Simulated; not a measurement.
Results of a calculation; reference values are marked as such.
Species: the silicon ion Si4+. Configuration: [He] 2s2 2p5 3d1 (not the ground configuration).

Code: a radial shooting solver on a logarithmic mesh with Libxc functionals. Model: scalar-relativistic Kohn-Sham, r2SCAN, spin-unpolarised, spherical densities, finite nucleus; meta-GGA in the generalised Kohn-Sham scheme; Fermi nuclear charge, rms radius 3.1224 fm.

Energy parts (eV):
total: -7656.637
kinetic: 7678.805
electron-nucleus: -17558.141
Hartree: 2725.002
exchange-correlation: -502.303

Orbitals (lengths in bohr, moments of r in powers of bohr):
| orbital | occ. | eigenvalue (eV) | <r^4> |
|---|---|---|---|
| 1s | 2 | -1887.205 | 0.0007187 |
| 2s | 2 | -218.4604 | 0.2266 |
| 2p | 5 | -173.9173 | 0.2178 |
| 3d | 1 | -33.4469 | 34.50 |

The highest occupied level is 3d at -33.447 eV. The density falls to 0.001 e/bohr^3 at r = 3.21 bohr. Summed over all electrons, <r^2> = 6.874 bohr^2, which gives a Langevin (diamagnetic) susceptibility term of -5.44 x 10^-6 cm^3/mol.

Cost: the run behind this took 0.05 s on one thread of AMD EPYC 7R43. The host was shared with other jobs.
